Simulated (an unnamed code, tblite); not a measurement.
Removing and adding an electron: GaCp* (C10H15Ga). Total charge 0; singlet. Geometry: PBE-D4/def2-SVP. The unnamed code, gas phase; energy differences of separate SCF runs; the oxidised species was run as a doublet alone; the reduced species was run as a doublet alone.

```xyz
26

Ga    1.4470   -0.9462   -1.1845
C     1.8215    0.5164    1.9583
C     0.8398    0.2178    0.8627
C     0.5094    1.0880   -0.2346
C     1.0894    2.4505   -0.4806
C    -0.5309    0.4583   -1.0034
C    -1.2304    1.0469   -2.1940
C    -0.8441   -0.8007   -0.3806
C    -1.9258   -1.7484   -0.8109
C     0.0025   -0.9489    0.7732
C    -0.0387   -2.0795    1.7598
H     1.3355    1.0594    2.7990
H     2.6573    1.1523    1.6043
H     2.2622   -0.4075    2.3832
H     1.0470    2.7310   -1.5517
H     2.1490    2.5146   -0.1614
H     0.5344    3.2334    0.0821
H    -1.5775    0.2654   -2.8992
H    -2.1283    1.6284   -1.8883
H    -0.5750    1.7383   -2.7599
H    -2.0772   -1.7340   -1.9088
H    -2.9019   -1.4849   -0.3465
H    -1.7012   -2.7936   -0.5195
H    -0.3737   -3.0261    1.2909
H    -0.7435   -1.8632    2.5930
H     0.9531   -2.2675    2.2173
```

The xTB rows come from tblite. HOMO above LUMO, or a gap near zero within one spin, warns that the state may not be the lowest or that an electron is smeared out.

```
             level  −HOMO (eV)  vertical IE (eV)  −LUMO (eV)  vertical EA (eV)  HOMO–LUMO gap (eV)  IE − EA (eV)                                                                   remarks
          GFN1-xTB        9.98             12.38        4.83              2.44                5.15          9.94                                                                         –
          GFN2-xTB        9.01             11.51        3.99              1.60                5.03          9.91                                                                         –
  PBE-D4/def2-TZVP        5.06              7.47        0.75             -1.06                4.31          8.53  HOMO above zero (-1 doublet), gap within one spin near zero (+1 doublet)
 PBE0-D4/def2-TZVP        6.00              7.54        0.05             -1.16                5.95          8.69                                              HOMO above zero (-1 doublet)
BHLYP-D4/def2-TZVP        6.76              7.41       -0.64             -1.36                7.39          8.76                                              HOMO above zero (-1 doublet)
```

   A HOMO above zero means that the electron is unbound at that level or that self-interaction error raises the level; the energy of removing that electron tells which. Raw xTB energy differences between charge states are shifted by several eV; the methods need an empirical correction for them. Sets without diffuse functions give affinities that are too small. A negative affinity means that the extra electron isn't bound; its size then hangs on the basis.

Wall-clock times with 26 atoms in the input: PBE-D4/def2-TZVP single point in the unnamed code (3 runs), 12 s to 1.7 min each on 4 threads; BHLYP-D4/def2-TZVP single point in the unnamed code (3 runs), 41 s to 2.7 min each on 4 threads; PBE0-D4/def2-TZVP single point in the unnamed code (3 runs), 24 s to 3.4 min each on 4 threads. They ran on Arm Neoverse V2. The hosts were shared, and the unnamed code was a development build.
